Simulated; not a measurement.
The same substitution along the group O, Se, Te.

Program: an electronic-structure code. Geometries: PBE0-D4/def2-TZVP. ΔE: electronic, gas phase. CCSD(T)/CBS is the MP2 limit (def2-TZVPP, def2-QZVPP) plus CCSD(T) − MP2 in def2-TZVPP, frozen cores. This one scheme is used for every species. Functionals use def2-TZVPP. Elements past krypton have def2 core potentials. For Se, Te outer-core shells are correlated without core-valence functions, which leaves a few kJ/mol of doubt a bond. Scalar relativity is left out up to krypton. One conformer a species, not always the lowest.

```json
{"reaction": "`NC#CO` + H–F → `NC#CF` + H₂O", "r2SCAN-D4 (eV)": "0.47"}
{"reaction": "`NC#C[SeH]` + H–F → `NC#CF` + H₂Se", "r2SCAN-D4 (eV)": "1.21"}
{"reaction": "`NC#C[TeH]` + H–F → `NC#CF` + H₂Te", "r2SCAN-D4 (eV)": "1.36"}
```

Question: Give the CCSD(T)/CBS values in the same order. (Estimate.)

Answer: the program gave: 0.47, 1.29, 1.52 eV.

Largest T1 diagnostic: 0.013, for `NC#C[TeH]`.

Wall-clock times of runs on species here: PBE0-D4/def2-TZVP vibrational analysis (8 runs), 0.8 s to 1.9 min each. They ran on 2 threads of various AMD EPYC, Arm Neoverse and Intel Xeon processors (where recorded). Some shared hosts; development build.
